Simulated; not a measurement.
Ra3+, configuration [Hg] 6p4 7p1 (not the ground configuration). Calculated with a radial shooting solver on a logarithmic mesh with Libxc functionals: Dirac Kohn-Sham, PBE, spin-unpolarised, spherical densities, point nucleus; open shells are shared between the two j in proportion to 2j + 1.

Normalised radial functions P(r) = r R(r) (large component), r in bohr:

| r | 7p1/2 |
|---|---|
| 0.0007871 | 0.0030 |
| 0.001272 | 0.0047 |
| 0.002039 | 0.0074 |
| 0.003295 | 0.0123 |
| 0.005326 | 0.0208 |
| 0.008607 | 0.0347 |
| 0.01391 | 0.0545 |
| 0.02248 | 0.0723 |
| 0.03604 | 0.0631 |
| 0.05824 | -0.0068 |
| 0.09412 | -0.0971 |
| 0.1521 | -0.0344 |
| 0.2458 | 0.1395 |
| 0.3941 | -0.0106 |
| 0.6369 | -0.2107 |
| 1.029 | 0.1608 |
| 1.663 | 0.2835 |
| 2.688 | -0.3561 |
| 4.309 | -0.5761 |
| 6.964 | -0.1493 |
| 11.25 | -0.0045 |

7p1/2: eigenvalue -17.901 eV, 5 radial nodes at r = 0.0563, 0.166, 0.388, 0.879, 2.12 bohr, <r> = 3.99 bohr, 90 % of the charge inside 5.57 bohr.

Time and hardware: the calculation behind this took 0.25 s (wall time) on one thread (processor not recorded).
